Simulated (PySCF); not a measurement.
PySCF job for Al(F)2(Cl)(NH3) (AlClF2H3N), SMILES N.[F][Al]([F])[Cl] (of its parts, which are bonded in the computed structure), neutral, multiplicity 1, TDDFT-PBE/def2-SVPD. Geometry: B3LYP-D3(BJ)/def2-SVP.

```python
import numpy as np
from pyscf import gto, scf, dft, tdscf

mol = gto.M(
    atom='''
    Al    0.26521888    0.26986482    0.00000000
    F     0.83260791    0.94225160    1.42241703
    F     0.83260792    0.94225160   -1.42241702
    Cl   -0.08026880   -1.82166181    0.00000000
    N    -1.60697295    1.00910849   -0.00000001
    H    -2.30106994    0.25695922   -0.00000001
    H    -1.76016890    1.58938030   -0.82953005
    H    -1.76016892    1.58938030    0.82953003
    ''',
    basis='def2-SVPD',
    charge=0,
    spin=0,
    symmetry=True,
    max_memory=1600,
    verbose=4,
)
mf = dft.RKS(mol, xc='pbe').density_fit(auxbasis='def2-universal-jkfit')
mf.grids.level = 3
mf.conv_tol = 1e-9
mf.max_cycle = 100
mf.kernel()
mf.grids = dft.Grids(mol).set(level=1).build(with_non0tab=True)  # coarser grid for the response kernel
td = tdscf.TDDFT(mf)
td.singlet = True
td.nstates = 10
td.conv_tol = 1e-4
td.positive_eig_threshold = 1e-6
td.kernel(x0=td.get_init_guess(mf, 15))
td.analyze()
tt = tdscf.TDA(mf)
tt.singlet = False
tt.nstates = 4
tt.conv_tol = 1e-4
tt.positive_eig_threshold = 1e-6
tt.kernel(x0=tt.get_init_guess(mf, 9))
tt.analyze(verbose=3)
```

Log of the run:

```
PySCF version 2.14.0

[INPUT] verbose = 4
[INPUT] num. atoms = 8
[INPUT] num. electrons = 58
[INPUT] charge = 0
[INPUT] spin (= nelec alpha-beta = 2S) = 0
[INPUT] symmetry True subgroup None
[INPUT] Mole.unit = angstrom
[INPUT] Symbol           X                Y                Z      unit          X                Y                Z       unit  Magmom
[INPUT]  1 Al     0.265218880000   0.269864820000   0.000000000000 AA    0.501191046264   0.509970600455   0.000000000000 Bohr   0.0
[INPUT]  2 F      0.832607910000   0.942251600000   1.422417030000 AA    1.573400919047   1.780597464433   2.687978621617 Bohr   0.0
[INPUT]  3 F      0.832607920000   0.942251600000  -1.422417020000 AA    1.573400937944   1.780597464433  -2.687978602720 Bohr   0.0
[INPUT]  4 Cl    -0.080268800000  -1.821661810000   0.000000000000 AA   -0.151686048347  -3.442441912479   0.000000000000 Bohr   0.0
[INPUT]  5 N     -1.606972950000   1.009108490000  -0.000000010000 AA   -3.036738765084   1.906938676073  -0.000000018897 Bohr   0.0
[INPUT]  6 H     -2.301069940000   0.256959220000  -0.000000010000 AA   -4.348391980069   0.485582550982  -0.000000018897 Bohr   0.0
[INPUT]  7 H     -1.760168900000   1.589380300000  -0.829530050000 AA   -3.326237153977   3.003493474779  -1.567584606597 Bohr   0.0
[INPUT]  8 H     -1.760168920000   1.589380300000   0.829530030000 AA   -3.326237191771   3.003493474779   1.567584568802 Bohr   0.0

nuclear repulsion = 297.737310958459
point group symmetry = Cs
symmetry origin: [-3.25814843e-09 -1.95488897e-09 -3.25814820e-10]
symmetry axis x: [1.00000000e+00 2.06792247e-10 1.91525333e-08]
symmetry axis y: [-2.06792239e-10  1.00000000e+00 -4.22493703e-10]
symmetry axis z: [-1.91525333e-08  4.22493615e-10  1.00000000e+00]
num. orbitals of irrep A' = 87
num. orbitals of irrep A" = 54
number of shells = 59
number of NR pGTOs = 213
number of NR cGTOs = 141
basis = def2-SVPD
ecp = {}


[settings echo left out]
init E= -958.225560954474
HOMO (A') = -0.353044125199364  LUMO (A') = -0.0695302126625741  gap/eV = 7.71481
cycle= 1 E= -958.034198496395  delta_E= 0.191  |g|= 0.873  |ddm|= 3.51
HOMO (A") = -0.153913825586139  LUMO (A') = -0.0550403850686694  gap/eV = 2.69048
cycle= 2 E= -957.4902873309  delta_E= 0.544  |g|= 2.01  |ddm|= 2.25
HOMO (A") = -0.252895572262575  LUMO (A') = -0.0597620233553422  gap/eV = 5.25543
cycle= 3 E= -958.170994261834  delta_E= -0.681  |g|= 0.176  |ddm|= 1.56
HOMO (A") = -0.281576505733295  LUMO (A') = -0.061751885898683  gap/eV = 5.98173
cycle= 4 E= -958.177725912042  delta_E= -0.00673  |g|= 0.0634  |ddm|= 0.262
HOMO (A") = -0.279267908668756  LUMO (A') = -0.0592022016570741  gap/eV = 5.98829
cycle= 5 E= -958.1785024344  delta_E= -0.000777  |g|= 0.0182  |ddm|= 0.065
HOMO (A") = -0.276764754500057  LUMO (A') = -0.0596482882861182  gap/eV = 5.90804
cycle= 6 E= -958.178578247553  delta_E= -7.58e-05  |g|= 0.00438  |ddm|= 0.0247
HOMO (A") = -0.276986467817108  LUMO (A') = -0.0596508376758451  gap/eV = 5.91400
cycle= 7 E= -958.178581612306  delta_E= -3.36e-06  |g|= 0.00151  |ddm|= 0.00466
HOMO (A") = -0.276953822892503  LUMO (A') = -0.0597024499293464  gap/eV = 5.91171
cycle= 8 E= -958.178582162342  delta_E= -5.5e-07  |g|= 0.000321  |ddm|= 0.00167
HOMO (A") = -0.276954461949652  LUMO (A') = -0.0596932491190838  gap/eV = 5.91198
cycle= 9 E= -958.178582184631  delta_E= -2.23e-08  |g|= 3.74e-05  |ddm|= 0.000376
HOMO (A") = -0.276958544186534  LUMO (A') = -0.059693436754618  gap/eV = 5.91208
cycle= 10 E= -958.178582184935  delta_E= -3.04e-10  |g|= 1.09e-05  |ddm|= 6.66e-05
HOMO (A") = -0.276959647670745  LUMO (A') = -0.0596936242498609  gap/eV = 5.91211
Extra cycle  E= -958.178582184876  delta_E= 5.91e-11  |g|= 2.15e-05  |ddm|= 3.08e-05
converged SCF energy = -958.178582184876
tot grids = 35808
Overwritten attributes  positive_eig_threshold  of <class 'pyscf.tdscf.rks.CasidaTDDFT'>


******** <class 'pyscf.tdscf.rks.CasidaTDDFT'> for <class 'pyscf.df.df_jk.DFSymAdaptedRKS'> ********
nstates = 10 singlet
deg_eia_thresh = 1.000e-03
wfnsym = None
conv_tol = 0.0001
eigh lindep = 1e-12
eigh level_shift = 0
eigh max_cycle = 100


Excitation energies (eV)
[5.93121261 6.09233412 7.13224042 7.24223008 7.41039645 7.51612645
 7.59009722 7.8000541  7.99712244 8.04464984]

** Singlet excitation energies and oscillator strengths **
Excited State   1:   A"      5.93121 eV    209.04 nm  f=0.0095
      29 -> 30       -0.70687
Excited State   2:   A'      6.09233 eV    203.51 nm  f=0.0364
      28 -> 30        0.70565
Excited State   3:   A'      7.13224 eV    173.84 nm  f=0.0668
      27 -> 30        0.70321
Excited State   4:   A"      7.24223 eV    171.20 nm  f=0.0069
      26 -> 30       -0.70639
Excited State   5:   A"      7.41040 eV    167.31 nm  f=0.0007
      25 -> 30        0.70518
Excited State   6:   A'      7.51613 eV    164.96 nm  f=0.0425
      24 -> 30        0.70070
Excited State   7:   A"      7.59010 eV    163.35 nm  f=0.0241
      29 -> 31        0.70426
Excited State   8:   A'      7.80005 eV    158.95 nm  f=0.0378
      28 -> 31       -0.68831
      29 -> 35       -0.10112
Excited State   9:   A"      7.99712 eV    155.04 nm  f=0.0025
      29 -> 32       -0.70688
Excited State  10:   A'      8.04465 eV    154.12 nm  f=0.0020
      23 -> 30       -0.68181
      29 -> 33       -0.17019

** Transition electric dipole moments (AU) **
state          X           Y           Z        Dip. S.      Osc.
  1        -0.0000     -0.0000     -0.2557      0.0654      0.0095
  2         0.4634     -0.1711      0.0000      0.2440      0.0364
  3        -0.2901      0.5459     -0.0000      0.3822      0.0668
  4        -0.0000     -0.0000      0.1970      0.0388      0.0069
  5        -0.0000      0.0000     -0.0641      0.0041      0.0007
  6        -0.4798      0.0283     -0.0000      0.2311      0.0425
  7         0.0000      0.0000     -0.3597      0.1294      0.0241
  8         0.4022      0.1901      0.0000      0.1979      0.0378
  9        -0.0000      0.0000     -0.1122      0.0126      0.0025
 10        -0.0868     -0.0500      0.0000      0.0100      0.0020

** Transition velocity dipole moments (imaginary part, AU) **
state          X           Y           Z        Dip. S.      Osc.
  1        -0.0000      0.0000     -0.0525      0.0028      0.0084
  2         0.1021     -0.0388     -0.0000      0.0119      0.0355
  3        -0.0774      0.1439      0.0000      0.0267      0.0679
  4         0.0000      0.0000      0.0505      0.0025      0.0064
  5        -0.0000     -0.0000     -0.0169      0.0003      0.0007
  6        -0.1344      0.0075     -0.0000      0.0181      0.0437
  7        -0.0000     -0.0000     -0.0990      0.0098      0.0234
  8         0.1117      0.0556      0.0000      0.0156      0.0362
  9        -0.0000     -0.0000     -0.0331      0.0011      0.0025
 10        -0.0256     -0.0167      0.0000      0.0009      0.0021

** Transition magnetic dipole moments (imaginary part, AU) **
state          X           Y           Z
  1        -0.3041      0.0143      0.0000
  2         0.0000     -0.0000     -0.5174
  3        -0.0000      0.0000     -0.1722
  4        -0.1439      0.3146      0.0000
  5         0.2742      0.3809      0.0000
  6         0.0000      0.0000     -0.3811
  7        -0.4102      0.0165     -0.0000
  8        -0.0000     -0.0000     -0.3540
  9        -0.0716     -0.0063     -0.0000
 10         0.0000      0.0000     -0.1414
Overwritten attributes  positive_eig_threshold  of <class 'pyscf.tdscf.rks.TDA'>


******** <class 'pyscf.tdscf.rks.TDA'> for <class 'pyscf.df.df_jk.DFSymAdaptedRKS'> ********
nstates = 4 triplet
deg_eia_thresh = 1.000e-03
wfnsym = None
conv_tol = 0.0001
eigh lindep = 1e-12
eigh level_shift = 0
eigh max_cycle = 100


Excitation energies (eV)
[5.87718594 5.9882276  7.01142558 7.19367475]

** Triplet excitation energies and oscillator strengths **
Excited State   1:   A"      5.87719 eV    210.96 nm  f=0.0000
Excited State   2:   A'      5.98823 eV    207.05 nm  f=0.0000
Excited State   3:   A'      7.01143 eV    176.83 nm  f=0.0000
Excited State   4:   A"      7.19367 eV    172.35 nm  f=0.0000
```

Self-consistency was reached.
